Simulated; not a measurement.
## Telling isomers of F3GeH2Si apart by their spectra

These gas-phase data were calculated for one isomer of F3GeH2Si at PBE0-D3(BJ)/def2-SVP (harmonic, unscaled wavenumbers; equilibrium rotational constants with average atomic masses):

* rotational constants: 3.873, 1.349, 1.336 GHz
* all wavenumbers above 1500 cm⁻¹: 2175, 2149
* dipole moment: 2.35 D (PBE0/def2-TZVPD)

Candidates:

(1) `F[Si](F)(F)[GeH2]`, a doublet
(2) `[F][GeH][SiH](F)F`, a doublet

**Question.** Which candidate do the data belong to?

**Answer.** Candidate (1). 2 modes lie between 1900 and 2250 cm⁻¹, one for each Ge–H bond, while (2) has 1.

The same quantities for all candidates:

|  | rotational constants (GHz) | wavenumbers above 1500 cm⁻¹ | dipole (D) | E above the lowest, PBE0-D3(BJ)/def2-SVP (kcal/mol) |
| --- | --- | --- | --- | --- |
| (1) | 3.873, 1.349, 1.336 | 2175, 2149 | 2.35 | 0.0 |
| (2) | 4.555, 1.396, 1.172 | 2272, 2083 | 1.40 | 24.0 |

Harmonic stretches to hydrogen usually lie a few per cent above observed fundamentals. Each candidate is one conformer. Open shells are spin-unrestricted. Programs: an electronic-structure code.

Cost: 6 timed runs behind this (inputs of 7 atoms) needed 7.5 to 57 s of wall time each (median 23 s), on 2 threads of Intel Xeon 6975P-C (Granite Rapids). The hosts were shared, so the times are rough. The program was a development build.
